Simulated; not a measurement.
Reactions of C2H6BClO (`COBCCl`).

Calculated with an electronic-structure code (gas phase, PBE0-D4/def2-TZVP geometries, no zero-point term in ΔE). CBS: MP2 limit from def2 TZ/QZ plus the TZ coupled-cluster correction, frozen cores. This one scheme is used for every species. DFT in def2-TZVPP. B3LYP here is the variant with VWN-RPA as its local correlation; programs differ in this. Scalar relativity is left out up to krypton. Each species was taken in one conformer, which may not be the lowest. Close contacts that the SMILES don't draw, and that count in the energies: H···Si 1.62 Å in `C[SiH2]C1[SiH2][SiH2]1`; Cl···B 2.17 Å in `C[SiH2]BCCl`; Cl···B 2.18 Å in `[AlH2][BH]CCl`.

```csv
reaction,CCSD(T)/CBS(def2) (kJ/mol)
`COBCCl` + `C[SiH2]C1[SiH2][SiH2]1` → `C[SiH2]BCCl` + `COC1[SiH2][SiH2]1`,252
`COBCCl` + `[CH3][Zn][CH2]S` → `COBCS` + `[CH3][Zn][CH2]Cl`,?
`COBCCl` + `O[Si]O` → `OBCCl` + `CO[Si]O`,?
`COBCCl` + `CC(C)Cl` → `CC(Cl)CCCl` + `BOC`,?
`COBCCl` + `[ZnH][C]1=C[SiH2]1` → `CO[BH][ZnH]` + `ClCC1=C[SiH2]1`,78
`COBCCl` + `C=NC(=C)C` → `C=NBCCl` + `C=C(C)OC`,40
`COBCCl` + H–F → `COBF` + `CCl`,-139
`COBCCl` + `C=[CH][AlH2]` → `[AlH2][BH]CCl` + `C=COC`,227
`COBCCl` + `CBCC` → `CBBOC` + `CCCCl`,66
`COBCCl` + SiH₄ → `COB[SiH3]` + `CCl`,27
```

Problem. Fill in the missing values. (An estimate is asked.)

Solution. The program gave: `COBCCl` + `[CH3][Zn][CH2]S` → `COBCS` + `[CH3][Zn][CH2]Cl`: -3.8 kJ/mol; `COBCCl` + `O[Si]O` → `OBCCl` + `CO[Si]O`: -5.9 kJ/mol; `COBCCl` + `CC(C)Cl` → `CC(Cl)CCCl` + `BOC`: +38.2 kJ/mol.

Largest T1 diagnostic: 0.016, for `CO[BH][ZnH]`.

Wall times of runs on species here (2 to 15 atoms): PBE0-D4/def2-TZVPP single point (30 runs), 0.15 to 5.5 s each on 2 to 4 threads, plus one NVIDIA H100 GPU for 2 of the runs; PBE0-D4/def2-TZVP vibrational analysis (21 runs), 1.2 s to 3.4 min each on 2 to 4 threads, plus one NVIDIA H100 GPU for one of the runs. They ran on various AMD EPYC, Arm Neoverse and Intel Xeon processors (where recorded). Some hosts and some GPUs were shared, and the program was a development build.
